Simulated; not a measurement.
Computed with an electronic-structure code on PBE0-D4/def2-TZVP structures; ΔE is electronic, products minus reactants. CBS: MP2 limit from def2 TZ/QZ plus the TZ coupled-cluster correction, frozen cores. DFT in def2-TZVPP. Scalar relativity is left out up to krypton. One conformer a species, not always the lowest.

Reaction (redistribution): `[NH2][ZnH]` + `CO[B](C)[AlH2]` → `C[O][Zn][NH2]` + `C[BH][AlH2]`

(1) Is it downhill or uphill in electronic energy at CCSD(T)/CBS, and by how much? (Best estimate.)

(2) What do these levels give: r2SCAN-D4, ωB97M-V, B2PLYP, r2SCAN, PBE0, SCS-MP2/def2-TZVPP, CCSD(T)/def2-TZVPP, HF/def2-QZVPP, MP2/def2-QZVPP, SCS-MP2/def2-QZVPP, HF/CBS(def2), CCSD/CBS(def2)? (Best estimate.)

Largest T1 diagnostic among the species: 0.016.

Answers

(1) The program gave: Uphill: ΔE = +1.17 eV.

(2) The calculation gave: r2SCAN-D4 1.25, ωB97M-V 1.30, B2PLYP 1.20, r2SCAN 1.24, PBE0 1.25, SCS-MP2/def2-TZVPP 1.16, CCSD(T)/def2-TZVPP 1.22, HF/def2-QZVPP 1.09, MP2/def2-QZVPP 1.16, SCS-MP2/def2-QZVPP 1.12, HF/CBS(def2) 1.08, CCSD/CBS(def2) 1.14 eV.

The D4 term adds +0.06 eV with B3LYP and +0.03 eV with PBE0; it sums over pairs of atoms, weighted by their polarisabilities, and B3LYP, whose exchange is more repulsive, gets the larger term. In def2-TZVPP, CCSD(T) changes the Hartree–Fock value by +0.10 eV (the triples alone add +0.03 eV) and MP2 changes it by +0.08 eV.

B3LYP here is the variant with VWN-RPA as its local correlation; programs differ in this.

Wall-clock times of runs on species here (5 to 13 atoms): PBE0-D4/def2-TZVPP single point (4 runs), 0.9 to 3.3 s each; B97M-V/def2-TZVPP single point (3 runs), 2.2 to 3.5 s each; MP2/def2-QZVPP single point (2 runs), 6 to 31 s each; CCSD(T)/def2-TZVPP single point (2 runs), 9.5 s to 3.3 min each. They ran on 2 to 4 threads of AMD EPYC 9R45 or Arm Neoverse V1 (where recorded). Some hosts were shared, and the program was a development build.
